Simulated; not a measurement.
The structure below was handed to an optimiser as a first guess. [ZrHCl2]+, start shape: trigonal planar.

```xyz
4

Zr     0.1825     0.0000     0.0000
H      2.3002     0.0000     0.0000
Cl    -1.2414     2.4662     0.0000
Cl    -1.2414    -2.4662     0.0000
```
Charge +1, spin multiplicity 1.

Problem. Where does a relaxation with PBE/def2-TZVP with def2 ECPs, restricted take it?

Solution. After 8 energy evaluations the energy has fallen by 348.4 kJ/mol and the intended bonds are there, in a shape that is trigonal planar. The end point (C2v): first-order saddle, 287i cm⁻¹. The lowest imaginary mode moves mainly H2. The symmetry of the start probably held the run here.
Pushed off the saddle, the structure relaxes by a further 40.09 kJ/mol and now the bonds are those of the previous point, in a shape that is pyramidal, angles summing to 301° (now against before: sorted bond angles differing by up to 20°). The end point (Cs): minimum.

Final distances Zr1–H2 1.800 Å, Zr1–Cl3 2.250 Å, Zr1–Cl4 2.250 Å; angles at Zr1 97, 97, 107°.

Bonds are judged by distance (1.2 times the sum of covalent radii, 1.32 for bridging hydrogen, 1.5 where pieces are held stiffly; atoms across a flat four-ring of two O, N, S or halogen bridges, and doubly bridged s-block atoms, are not joined).
